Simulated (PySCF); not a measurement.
`[O]=[Mo](=[O])([F])[F]`, F₂MoO₂: shieldings with and without spin–orbit coupling

Cartesian coordinates in Å; atom numbers follow the order of the lines, from 1:
```xyz
5

Mo    0.024   -0.022   -0.003
O     0.055   -0.043    1.658
O     1.606   -0.049   -0.501
F    -0.773    1.523   -0.590
F    -0.837   -1.519   -0.626
```

Method: GIAO shieldings at PBE0/pcJ-1 (dyall-v2z on Mo), isolated molecule, Gaussian nuclear model, PBE0-D3(BJ)/def2-SVP geometry; PySCF 2.14 with density-fitted X2C routines.

Equivalent atoms are averaged.

Isotropic shieldings, without relativity:
```
atoms  σ (ppm)
  Mo1     -715
F4/F5     66.0
O2/O3   -799.8
```

**Question.** Give the shieldings of the two-component calculation and the changes.

**Answer.** 
```csv
atoms,place against the nearest atom past Zn,scalar change,spin change,"σ, full (ppm)"
Mo1,itself,+195,+407,-113
F4/F5,bonded,+19.2,+7.2,92.4
O2/O3,bonded,+56.3,+5.3,-738.3
```

Scalar change: spin-free X2C less non-relativistic. Spin change: spin–orbit X2C less spin-free X2C; at a heavy nucleus it also holds the spin-dependent field terms, which shield all compounds of the element alike (a few ppm at F already).

**Question.** How much does spin–orbit coupling lower the total energy, and what happens to the HOMO–LUMO gap?

**Answer.** With screened-nuclear spin–orbit coupling the energy falls by 7.1 eV, nearly all of it in the cores of the heavy atoms; the gap stays at 6.80 eV.

Cost: 3 timed runs behind this (PBE0/pcJ-1 Mo:dyall-v2z NMR shielding; inputs of 5 atoms) took 32 s to 2 min of wall time each, on one thread of Intel Xeon Platinum 8488C. The hosts were shared with other jobs, which can slow a run.
